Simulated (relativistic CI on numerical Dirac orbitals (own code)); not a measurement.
# Calculated levels, Mc46+

Calculated at this level of theory: Dirac-Coulomb-Breit CI, orbitals from a KLI potential per configuration, QED by a radiative potential, unscaled Slater integrals (own radial code, finite nucleus).

Configuration list (outside the closed core [Kr] 4d10 4f14): 5s2 5p6 5d, 5s2 5p6 5f, 5s2 5p5 5d2, 5s2 5p6 5g, 5s2 5p5 5d 5f, 5s2 5p6 6s, 5s 5p6 5d2, 5s2 5p5 5d 5g, 5s2 5p6 6p, 5s 5p6 5d 5f, 5s2 5p6 6d, 5s2 5p5 5d 6s, 5p6 5d3, 5p5 5d4, 5p5 5d3 5f. Double excitations out of closed p, d and f shells are left out; levels of such configurations are missing from the list, as are those of other unlisted configurations, and high levels can miss mixing partners. These lack a partner that the ground configuration has and come out too high: 5s2 5p5 5d 5g, 5s2 5p5 5d 6s.

The lowest level is 5s2 5p6 5d 2D_3/2, with 100 % of that term; Hund's rules for 5s2 5p6 5d give 2D with J = 3/2, in agreement.

```
No.  Configuration  Term     J   E (eV)    %  Next component (%)  Lifetime (s)
  1     5s2 5p6 5d    2D   3/2    0.000  100                                  
  2     5s2 5p6 5d    2D   5/2   49.287  100                          1.49e-06
  3    5p5 5d2(3F)   4D°   3/2  173.769   36              26 4F°      1.36e-10
  4    5p5 5d2(3F)   4D°   1/2  175.642   79              18 2P°      2.65e-11
  5    5p5 5d2(3F)   4F°   5/2  177.438   33              24 2D°      4.22e-11
  6    5p5 5d2(3F)   2G°   7/2  178.530   35              28 4G°      1.28e-08
  7    5p5 5d2(1S)   2P°   3/2  186.220   35              20 4P°      1.46e-10
  8    5p5 5d2(3F)   4D°   5/2  220.228   47              23 4P°      8.19e-10
  9    5p5 5d2(3F)   4G°   9/2  223.217   69              20 2G°      1.20e-06
 10    5p5 5d2(3F)   4F°   7/2  224.063   41              33 4D°      4.42e-11
 11    5p5 5d2(3F)   4D°   3/2  226.043   46              34 2D°      2.65e-11
 12    5p5 5d2(3P)   4P°   5/2  226.293   36              36 2F°      4.68e-11
 13    5p5 5d2(1G)   2H°  11/2  227.340   74              26 4G°      4.22e-04
 14    5p5 5d2(3F)   2G°   7/2  228.002   45              31 2F°      1.36e-09
 15    5p5 5d2(3P)   2S°   1/2  229.832   35              29 4P°      1.37e-07
 16    5p5 5d2(1G)   2G°   7/2  232.294   32              32 2F°      1.39e-10
 17    5p5 5d2(3P)   4D°   5/2  232.657   46              41 2D°      1.34e-10
 18    5p5 5d2(3P)   4S°   3/2  233.875   37              29 2D°      1.06e-10
 19    5p5 5d2(1G)   2G°   9/2  234.747   65              20 2H°      2.01e-05
 20    5p5 5d2(1G)   2F°   5/2  242.704   68   18 5s2 5p6 5f 2F°      9.30e-13
 21    5p5 5d2(3F)   2D°   3/2  248.001   47              25 4F°      3.84e-13
 22    5p5 5d2(3P)   2P°   1/2  253.015   76              19 4D°      3.39e-13
 23    5p5 5d2(3F)   4G°  11/2  272.206   74              26 2H°      8.42e-07
 24    5p5 5d2(1D)   2F°   7/2  273.956   40              31 4D°      4.81e-11
 25    5p5 5d2(1D)   2D°   5/2  274.765   53              18 4P°      6.03e-10
 26    5p5 5d2(3F)   4F°   9/2  276.698   51              42 2G°      7.17e-07
 27    5p5 5d2(1D)   2P°   1/2  280.359   59              27 2S°      4.29e-11
 28    5p5 5d2(1D)   2F°   7/2  284.017   39              29 4D°      3.87e-10
 29     5s2 5p6 5f   2F°   5/2  285.454   77  12 5s2 5p5 5d2 2F°      2.12e-13
 30    5p5 5d2(1S)   2P°   3/2  289.197   56              22 2D°      5.38e-08
 31    5p5 5d2(3P)   2P°   3/2  300.009   56              17 2D°      3.79e-13
 32     5s2 5p6 5f   2F°   7/2  302.019   57  19 5s2 5p5 5d2 2F°      3.33e-13
 33    5p5 5d2(3F)   2D°   5/2  303.079   54              15 2F°      2.68e-13
 34     5s2 5p6 6s    2S   1/2  378.010  100                          5.92e-10
 35     5s2 5p6 6p   2P°   1/2  438.403   99                          2.02e-13
 36  5s2 5p5 5d 5f    4G   5/2  439.602   86               10 2F      8.81e-12
 37  5s2 5p5 5d 5f    4G   7/2  446.807   42               33 4H      5.82e-12
 38  5s2 5p5 5d 5f    2I  11/2  447.063   46               33 4I      1.35e-11
 39  5s2 5p5 5d 5f    4H   9/2  449.966   33               29 2H      1.46e-11
 40  5s2 5p5 5d 5f    4F   3/2  450.097   31               25 2D      6.93e-13
 41  5s2 5p5 5d 5f    4D   1/2  450.390   66               31 2P      6.59e-13
 42  5s2 5p5 5d 5f    2D   5/2  451.224   30               28 4F      7.33e-13
 43  5s2 5p5 5d 5f    2F   7/2  453.494   32               27 2G      7.10e-13
 44  5s2 5p5 5d 5f    4F   3/2  456.534   71               14 4D      3.35e-13
 45  5s2 5p5 5d 5f    4F   5/2  457.710   37               23 4G      3.29e-13
 46  5s2 5p5 5d 5f    4P   1/2  461.191   49               25 2S      5.24e-13
 47  5s2 5p5 5d 5f    2H   9/2  461.739   34               29 4H      3.02e-13
 48  5s2 5p5 5d 5f    4G   7/2  461.803   31               23 4F      4.04e-13
 49  5s2 5p5 5d 5f    2G   7/2  463.237   37               22 2F      4.28e-13
 50  5s2 5p5 5d 5f    2H  11/2  465.281   39               31 4G      8.37e-13
 51  5s2 5p5 5d 5f    2D   5/2  465.733   32               20 4F      4.04e-13
 52  5s2 5p5 5d 5f    2P   3/2  465.785   27               25 4D      4.29e-13
 53  5s2 5p5 5d 5f    4F   9/2  465.946   35               29 4G      7.01e-13
 54  5s2 5p5 5d 5f    4I  13/2  466.686   55               35 2I      1.55e-12
 55  5s2 5p5 5d 5f    4D   7/2  468.237   35               20 2F      7.33e-13
 56  5s2 5p5 5d 5f    2F   5/2  468.771   41               23 4D      6.58e-13
 57  5s2 5p5 5d 5f    2H   9/2  469.182   37               27 2G      1.13e-12
 58  5s2 5p5 5d 5f    4G   9/2  471.703   33               30 2G      8.48e-13
 59  5s2 5p5 5d 5f    2P   3/2  473.203   29               23 2D      6.91e-13
 60  5s2 5p5 5d 5f    4H  11/2  473.396   41               23 2I      1.43e-12
 61  5s2 5p5 5d 5f    4D   7/2  474.018   29               24 2G      7.01e-13
 62  5s2 5p5 5d 5f    2F   5/2  475.133   57               19 2D      7.43e-13
 63  5s2 5p5 5d 5f    2G   7/2  475.980   47               14 4H      9.04e-13
 64  5s2 5p5 5d 5f    4P   5/2  476.416   32               29 2D      6.75e-13
 65  5s2 5p5 5d 5f    2D   3/2  478.923   52               23 2P      6.89e-13
 66  5s2 5p5 5d 5f    2P   1/2  480.438   53               26 2S      7.25e-13
 67    5p5 5d2(3F)   4G°   5/2  488.511   49              39 2F°      3.11e-13
 68  5s2 5p5 5d 5f    4F   5/2  499.573   30               30 4D      4.65e-13
 69  5s2 5p5 5d 5f    4P   3/2  499.895   43               22 4D      5.31e-13
 70  5s2 5p5 5d 5f    4F   7/2  499.970   32               20 2G      4.89e-13
```

Energies count from the lowest computed level; ° marks odd parity; lifetimes are radiative, by E1, M1, E2, M2, E3 decay to levels of this space only. Percentages are summed over parent terms; the parents shown are those of the largest component, closed shells are left out there.

The mean weight of the leading LS term, summed over parents, in these 70 levels is 49 %, and that of the leading jj configuration (from the same eigenvectors) 93 %, so jj coupling describes them better and the LS labels are nominal.

At this charge energies of transitions that change n are usually good to better than 1 %, and those within a shell (Δn = 0) to a few per cent.

LS names give the leading component of a level, which can be under half, so a name can repeat, a term be missing and a line seem to break the LS rules.

The run behind this took 1.9 s of wall time on one thread of Intel Xeon Platinum 8488C (Sapphire Rapids). The host was shared, so the time is rough.
